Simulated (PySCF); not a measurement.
Level of theory: PBE-D3(BJ)/def2-TZVP // PBE-D3(BJ)/def2-SVP in PySCF. Gas-phase values, no solvent. 

Reference species (SMILES): `n1c2ccccc2ccc1[SiH3]` (neutral, multiplicity 1).

```json
{
 "dipole_moment": "2.45 D",
 "HOMO": "-5.84 eV"
}
```

Changed species: `[SiH3]c1cccc2cccnc12`.

### Question
What does the change do to the dipole moment and HOMO?

### Answer
the dipole moment rises by 0.58 D, to 3.03 D; the HOMO falls by 0.20 eV, to -6.04 eV.
